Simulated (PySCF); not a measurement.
Work out the structure from these simulated measurements.

Formula: C7H15P.

| Quantity | Value |
| --- | --- |
| Rotational structure | rotational constants A, B, C: 4.309, 0.589, 0.564 GHz [PBE0-D3(BJ)/def2-SVP] |
| Polarisability | 115.1 au [CAM-B3LYP/def2-SVPD] |
| 13C NMR | chemical shifts (computed TMS as zero) by class: 156.7 (1 C), 139.0 (1 C), 33.0 (1 C), 29.4 (1 C), 27.2 (1 C), 26.9 (1 C), 16.4 (1 C) ppm [GIAO CAM-B3LYP/pcSseg-1] |
| Valence photoelectron | vertical ionisation energy: 8.72 eV [ΔSCF CAM-B3LYP/def2-SVPD] |
| 1H NMR | chemical shifts (computed TMS as zero) by class: 5.81 (1 H), 5.77 (1 H), 3.45 (1 H), 2.08 (3 H), 1.43 (2 H), 1.26 (2 H), 1.11 (2 H), 1.04 (3 H) ppm [GIAO CAM-B3LYP/pcSseg-1] |
| Triplet | lowest triplet excitation (Tamm–Dancoff): 4.17 eV [TDA CAM-B3LYP/def2-SVPD] |
| UV, first state | lowest singlet excitation: 5.61 eV (221 nm, f = 0.030) [TDDFT CAM-B3LYP/def2-SVPD] |

The electronic properties come from PySCF, for the isolated species, density fitting. Levels stand in brackets. One conformer (not necessarily the lowest) at the PBE0-D3(BJ)/def2-SVP geometry, without solvent, vibrations or thermal averaging. Each NMR value is the plain mean over a class of atoms that symmetry, rotation or inversion makes alike.

Task: Give a SMILES that accounts for the data.

Result: Numbering: `[CH2:1]=[C:2]([CH3:3])[PH:4][CH2:5][CH2:6][CH2:7][CH3:8]`. 7 carbons fall into 7 classes; from least to most shielded: fully substituted alkene carbon [C2] (156.7 ppm), terminal =CH2 carbon [C1] (139.0 ppm), chain CH2 carbon [C6] (33.0 ppm), chain CH2 carbon [C7] (29.4 ppm), sp3 carbon bound to phosphorus [C5] (27.2 ppm), allylic carbon [C3] (26.9 ppm), methyl carbon [C8] (16.4 ppm). Hydrogen classes from least to most shielded: 1 H on a terminal =CH2 carbon, C1 (5.81 ppm), 1 H on a terminal =CH2 carbon, C1 (5.77 ppm), 1 H on a phosphine phosphorus, P4 (3.45 ppm), 3 H on an allylic carbon, C3 (2.08 ppm, a mean of values up to 0.5 ppm apart in this geometry), 2 H on an sp3 carbon bound to phosphorus, C5 (1.43 ppm, a mean of values up to 1.0 ppm apart in this geometry), 2 H on a chain CH2 carbon, C7 (1.26 ppm), 2 H on a chain CH2 carbon, C6 (1.11 ppm), 3 H on a methyl carbon, C8 (1.04 ppm). The first electron is taken from the HOMO, whose largest Löwdin shares are 0.56 on the phosphine phosphorus, 0.12 on the sp3 carbon bound to phosphorus, 0.10 on the fully substituted alkene carbon and 0.05 on the P–H hydrogen. The optimised geometry has point group C1 and is an asymmetric top. Structure: `C=C(C)PCCCC`. Computed isomers that give other values at the same levels: `CCCP1CC(C)C1` (rotational constant A: 3.536 GHz; this holds for the one conformer computed); `CP1CCCCCC1` (lowest singlet excitation: 6.38 eV (194 nm, f = 0.070)); `C=CP(C)(C)(C)C=C` (rotational constant A: 2.162 GHz; this holds for the one conformer computed). The assignments are read from this structure; whether some other isomer fits the data as well wasn't checked.

Shape of the structure used: `[CH2:1]=[C:2]([CH3:3])[PH:4][CH2:5][CH2:6][CH2:7][CH3:8]`: C1–C2–P4–C5 -116°, C2–P4–C5–C6 -168°, P4–C5–C6–C7 -176°, C5–C6–C7–C8 180°.

Wall-clock times with 23 atoms in the input: CAM-B3LYP/pcSseg-1 NMR shielding, 57 s; PBE0-D3(BJ)/def2-SVP geometry optimisation (3 runs), 2.5 to 3 min each; TDDFT CAM-B3LYP/def2-SVPD (2 runs), 3.1 to 6.6 min each. They ran on one thread of various Arm Neoverse and Intel Xeon processors. The times give a sense of scale, and aren't a controlled comparison. The hosts were shared with other jobs.
